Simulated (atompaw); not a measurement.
## sulfur: PAW (atompaw) pseudisation with PBE, non-relativistic reference atom.

Input for atompaw 4.2.0.5:

```
S 16
GGA-PBE loggrid 1500 logderivrange -3 5 201
3 3 0 0 0 0
3 1 4
0 0 0
c
c
v
c
v
2
1.70 1.65 1.45 1.35
y
1.3
n
y
0.8
n
y
0.45
y
2.65
n
custom rrkj vanderbiltortho besselshape
bessel
1.70
1.45
1.70
1.70
1.70
1.65
PWSCFOUT
UPFDX 0.0125d0 UPFXMIN -7.d0 UPFZMESH 16.d0
END
```

Command:

```bash
atompaw < S.input > S.log
```

Resulting log (summary file):

```
Completed calculations for S (AE)

 Exchange-correlation type: GGA, Perdew-Burke-Ernzerhof

 Radial integration grid is logarithmic
 r0 =   4.9965115E-04 h =   7.9944185E-03   n =      1500 rmax =   8.0000000E+01

 Non-relativistic calculation

 AEatom converged in  31 iterations
   nz     =  16.00
   delta  =       3.529508171573E-17

 All Electron Orbital energies:
  n  l      occupancy      energy
  1  0      2.0000000E+00 -1.7621782E+02
  2  0      2.0000000E+00 -1.5466179E+01
  3  0      2.0000000E+00 -1.2600197E+00
  2  1      6.0000000E+00 -1.1501861E+01
  3  1      4.0000000E+00 -5.1605125E-01

 Total energy
   Total                    :     -795.82962896735057

 ---
 Completed calculations for S (SC)

 Exchange-correlation type: GGA, Perdew-Burke-Ernzerhof

 Radial integration grid is logarithmic
 r0 =   4.9965115E-04 h =   7.9944185E-03   n =      1500 rmax =   8.0000000E+01

 Non-relativistic calculation

 SCatom converged in   1 iterations
   nz     =  16.00
   delta  =       1.100136996151E-18

 Valence Electron Orbital energies:
  n  l      occupancy      energy
   3  0      2.0000000E+00 -1.2600197E+00
   3  1      4.0000000E+00 -5.1605125E-01

 Total energy
   Total                    :     -795.82962896746471
   Valence                  :      -65.79469650502574

 PAW parameters:
       lmax =            2
         rc =    1.7098838238495475
        irc =         1019
   rc_shape =    1.6560549863399276
    rc_vloc =    1.4571557138962390
    rc_core =    1.3559618400231164
   Vloc: truncated form - Vps(r)=A.sin(qr)/r for r<rc
   Projector type: RRKJ pseudization + Vanderbilt ortho.
   Bessel compensation charge shape zeroed at   1.6561E+00

 Number of basis functions     6
 No.   n  nodes  l      Energy         Cp coeff         Occ
  1    3    2    0   -0.1260020E+01  0.1688959E+02  0.2000000E+01
  2  999    3    0    0.1300000E+01  0.4922254E+00  0.0000000E+00
  3    3    1    1   -0.5160512E+00  0.1291856E+03  0.4000000E+01
  4  999    2    1    0.8000000E+00  0.2316858E+02  0.0000000E+00
  5  999    0    2    0.4500000E+00  0.1622601E+03  0.0000000E+00
  6  999    1    2    0.2650000E+01  0.1953313E+02  0.0000000E+00

 Eigenvalues of overlap operator (in the basis of projectors):
    1        4.05053399E-02
    2        4.26176035E-01
    3        7.12930284E-01
    4        2.28011733E+02
    5        2.44217971E+02
    6        3.52205302E+02

 Orbital leakage outside PAW augmentation regions
   orb  is_core?  %out_of_sphere
   1 0    T           0.00
   2 0    T           0.01
   3 0    F          43.70
   2 1    T           0.03
   3 1    F          60.45

 Summary of PAW energies
   Total valence energy     :    -65.79469688909356
   Smooth energy            :     22.45855976699285
   One center               :    -88.25325665608641
   Smooth kinetic           :      8.20757297902299
   Vloc energy              :      3.22867559019338
   Smooth exch-corr         :     -5.45092605447642
   One-center xc            :    -45.30847879374672
```

The run took about 0.64 s on one core of a shared server CPU.
